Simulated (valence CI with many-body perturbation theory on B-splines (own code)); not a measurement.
**Ra⁷³⁺: electric-dipole lines**

Method: relativistic CI+MBPT: five valence electrons over a frozen Dirac-Fock core [Ne], radial functions for each j: 11 s, 11 p, 10 d, 8 f, 5 g, 2 h, with the one-electron correlation potential Σ1, the two-electron term Σ2, the three-electron term Σ3, Breit, model QED; selected CI, second order for the rest, scaled by the run's own slope (own B-spline code, finite nucleus).

The last digits are not significant, and no measured levels were compared; by estimate large intervals hold to a few tenths of a per cent, small ones and those within an open d or f shell to about a per cent. Among the levels kept, up to 3300 cm⁻¹ of a level comes from second order outside the variational space, and about a tenth of that is noise between levels of different J, which matters for small intervals.

Lines 151 to 200 of 581 in falling wavelength, among levels below 186.97 Ry, chosen from the strongest by gf and those to the six lowest levels. Wavelengths and rates use the calculated energies. Electric multipoles are in the length gauge, E1 and E2 with the static RPA response of the core. Weak lines are less certain than strong ones. Lines between different terms over intervals too small for the method are left out, as are lines whose strength nearly cancels. The highest levels of a list are the least certain.

Levels are named by their leading jj configuration (3d3/2^4 stands for four electrons in 3d with j = 3/2), which in mixed levels can hold well under half, so a name can repeat and another be missing. Letters in brackets count levels of one name in rising energy.

```csv
λ vac (nm),Upper,Lower,A (s⁻¹),log gf,Branch %
2.514,(3s 3p1/2 3p3/2^2 3d5/2) J=3/2 [a],(3s 3p1/2 3p3/2^3) J=3/2 [a],5.45e+11,-0.68,11.3
2.513,(3s^2 3p1/2 3p3/2 3d5/2) J=5/2 [b],(3s^2 3p1/2 3p3/2^2) J=5/2,2.71e+11,-0.81,17.7
2.513,(3s 3p1/2^2 3d5/2^2) J=5/2,(3s 3p1/2^2 3p3/2 3d5/2) J=3/2 [a],1.41e+11,-1.10,9.8
2.512,(3s^2 3p1/2 3d3/2 3d5/2) J=3/2 [b],(3s^2 3p1/2 3p3/2 3d3/2) J=1/2 [b],4.94e+11,-0.73,2.1
2.509,(3s 3p1/2^2 3d3/2 3d5/2) J=5/2 [a],(3s 3p1/2^2 3p3/2 3d3/2) J=3/2 [a],5.22e+11,-0.53,72.4
2.508,(3s 3p1/2^2 3p3/2 3d5/2) J=7/2 [a],(3s 3p1/2^2 3p3/2^2) J=5/2,6.99e+11,-0.28,74.8
2.506,(3s^2 3p1/2 3d3/2 3d5/2) J=5/2 [a],(3s^2 3p1/2 3p3/2 3d3/2) J=5/2 [a],3.11e+11,-0.75,19.4
2.505,(3s 3p1/2 3p3/2^2 3d5/2) J=3/2 [d],(3s 3p1/2 3p3/2^3) J=3/2 [b],7.99e+11,-0.52,6.4
2.504,(3s 3p1/2^2 3p3/2 3d5/2) J=3/2 [b],(3s 3p1/2^2 3p3/2^2) J=1/2,5.29e+11,-0.70,14.0
2.502,(3s^2 3p1/2 3d3/2 3d5/2) J=3/2 [a],(3s^2 3p1/2 3p3/2 3d3/2) J=3/2 [a],4.47e+11,-0.78,40.2
2.496,(3s 3p1/2 3p3/2^2 3d5/2) J=5/2 [b],(3s 3p1/2 3p3/2^3) J=3/2 [a],5.00e+11,-0.55,9.7
2.495,(3s^2 3p1/2 3d3/2 3d5/2) J=3/2 [a],(3s^2 3p1/2 3p3/2 3d3/2) J=1/2 [a],2.89e+11,-0.97,26.0
2.494,(3s 3p1/2 3p3/2^2 3d5/2) J=5/2 [d],(3s 3p1/2 3p3/2^3) J=5/2,6.21e+11,-0.46,15.5
2.494,(3s^2 3p1/2 3p3/2 3d5/2) J=7/2 [b],(3s^2 3p1/2 3p3/2^2) J=5/2,1.16e+12,-0.06,100.0
2.492,(3s 3p1/2^2 3p3/2 3d5/2) J=5/2 [b],(3s 3p1/2^2 3p3/2^2) J=3/2,9.69e+11,-0.27,37.9
2.491,(3s 3p1/2^2 3d5/2^2) J=1/2,(3s 3p1/2^2 3p3/2 3d5/2) J=3/2 [b],8.36e+11,-0.81,50.1
2.487,(3s 3p1/2^2 3d5/2^2) J=5/2,(3s 3p1/2^2 3p3/2 3d5/2) J=7/2 [a],1.44e+11,-1.10,10.0
2.487,(3s^2 3p1/2 3d5/2^2) J=1/2,(3s^2 3p1/2 3p3/2 3d5/2) J=1/2,4.67e+11,-1.06,25.9
2.486,(3s^2 3p3/2 3d3/2 3d5/2) J=5/2 [d],(3s^2 3p3/2^2 3d3/2) J=3/2 [b],7.64e+11,-0.37,5.0
2.486,(3s^2 3p3/2 3d3/2 3d5/2) J=1/2 [b],(3s^2 3p3/2^2 3d3/2) J=3/2 [b],8.95e+11,-0.78,7.2
2.481,(3s 3p1/2^2 3d3/2 3d5/2) J=3/2 [a],(3s 3p1/2^2 3p3/2 3d3/2) J=1/2 [a],4.76e+11,-0.76,61.4
2.479,(3s 3p1/2^2 3d3/2 3d5/2) J=9/2,(3s 3p1/2^2 3p3/2 3d3/2) J=7/2,6.72e+11,-0.21,85.0
2.476,(3s^2 3p1/2 3d3/2 3d5/2) J=1/2,(3s^2 3p1/2 3p3/2 3d3/2) J=1/2 [a],7.16e+11,-0.88,74.4
2.476,(3s^2 3p1/2 3d5/2^2) J=9/2,(3s^2 3p1/2 3p3/2 3d5/2) J=9/2,3.60e+11,-0.48,28.8
2.474,(3s^2 3p1/2 3d3/2 3d5/2) J=7/2 [b],(3s^2 3p1/2 3p3/2 3d3/2) J=5/2 [b],7.79e+11,-0.24,4.0
2.474,(3s^2 3p3/2^2 3d5/2) J=3/2,(3s^2 3p3/2^3) J=3/2,1.25e+12,-0.34,82.9
2.469,(3s^2 3p3/2 3d3/2 3d5/2) J=5/2 [c],(3s^2 3p3/2^2 3d3/2) J=3/2 [a],8.91e+11,-0.31,4.2
2.467,(3s^2 3p1/2 3d5/2^2) J=1/2,(3s^2 3p1/2 3p3/2 3d5/2) J=3/2 [b],1.27e+12,-0.64,70.2
2.466,(3s 3p1/2 3p3/2^2 3d5/2) J=5/2 [f],(3s 3p1/2 3p3/2^3) J=3/2 [b],1.26e+12,-0.16,9.6
2.466,(3s 3p1/2 3p3/2^2 3d5/2) J=3/2 [e],(3s 3p1/2 3p3/2^3) J=3/2 [b],2.35e+11,-1.07,2.4
2.464,(3s^2 3p3/2 3d3/2 3d5/2) J=7/2 [c],(3s^2 3p3/2^2 3d3/2) J=5/2,1.25e+12,-0.04,7.2
2.464,(3s 3p1/2^2 3d3/2 3d5/2) J=3/2 [a],(3s 3p1/2^2 3p3/2 3d3/2) J=3/2 [a],1.63e+11,-1.23,21.1
2.461,(3s 3p1/2^2 3d5/2^2) J=1/2,(3s 3p1/2^2 3p3/2 3d5/2) J=1/2,4.26e+11,-1.11,25.5
2.459,(3s 3p1/2 3p3/2^2 3d5/2) J=7/2 [e],(3s 3p1/2 3p3/2^3) J=5/2,1.22e+12,-0.05,17.8
2.458,(3s^2 3p1/2 3d5/2^2) J=3/2,(3s^2 3p1/2 3p3/2 3d5/2) J=5/2 [a],2.42e+11,-1.06,14.1
2.451,(3s 3p1/2 3p3/2^2 3d5/2) J=3/2 [e],(3s 3p1/2 3p3/2^3) J=1/2,1.29e+12,-0.33,13.2
2.449,(3s 3p1/2 3p3/2^2 3d5/2) J=3/2 [b],(3s 3p1/2 3p3/2^3) J=3/2 [a],5.55e+11,-0.70,10.5
2.448,(3s^2 3p1/2 3d5/2^2) J=5/2,(3s^2 3p1/2 3p3/2 3d5/2) J=5/2 [a],8.45e+11,-0.34,55.9
2.446,(3s 3p1/2^2 3d5/2^2) J=5/2,(3s 3p1/2^2 3p3/2 3d5/2) J=5/2 [a],8.09e+11,-0.36,56.3
2.444,(3s^2 3p1/2 3p3/2 3d5/2) J=5/2 [b],(3s^2 3p1/2 3p3/2^2) J=3/2,1.26e+12,-0.17,82.2
2.443,(3s^2 3p3/2^2 3d5/2) J=5/2 [b],(3s^2 3p3/2^3) J=3/2,1.75e+12,-0.03,95.4
2.441,(3s 3p1/2 3p3/2^2 3d5/2) J=5/2 [e],(3s 3p1/2 3p3/2^3) J=5/2,5.56e+11,-0.53,8.2
2.440,(3s^2 3p3/2 3d3/2 3d5/2) J=3/2 [c],(3s^2 3p3/2^2 3d3/2) J=1/2,9.64e+11,-0.46,4.0
2.440,(3s^2 3p1/2 3p3/2 3d5/2) J=3/2 [b],(3s^2 3p1/2 3p3/2^2) J=5/2,1.21e+11,-1.37,14.3
2.438,(3s 3p1/2^2 3d5/2^2) J=3/2,(3s 3p1/2^2 3p3/2 3d5/2) J=3/2 [a],5.03e+11,-0.75,34.0
2.437,(3s^2 3p1/2 3d5/2^2) J=3/2,(3s^2 3p1/2 3p3/2 3d5/2) J=3/2 [a],9.84e+11,-0.46,57.1
2.428,(3s 3p1/2^2 3d3/2 3d5/2) J=7/2 [b],(3s 3p1/2^2 3p3/2 3d3/2) J=7/2,9.16e+10,-1.19,11.7
2.428,(3s^2 3p3/2 3d3/2 3d5/2) J=5/2 [c],(3s^2 3p3/2^2 3d3/2) J=5/2,4.45e+11,-0.63,2.1
2.426,(3s^2 3p3/2 3d3/2 3d5/2) J=3/2 [c],(3s^2 3p3/2^2 3d3/2) J=3/2 [a],5.02e+11,-0.75,2.1
2.425,(3s 3p1/2^2 3d5/2^2) J=9/2,(3s 3p1/2^2 3p3/2 3d5/2) J=9/2,3.46e+11,-0.52,27.7
```

Task: How does gf follow from A for the line at 2.509 nm?

Result: gf = 1.4992 × (2J+1)_upper × A / σ², with σ = 3985688 cm⁻¹ and 2J+1 = 6: gf = 0.296.

The calculation behind this took 2.3 min on one thread of Intel Xeon Platinum 8559C (Emerald Rapids). The host was shared with other jobs.
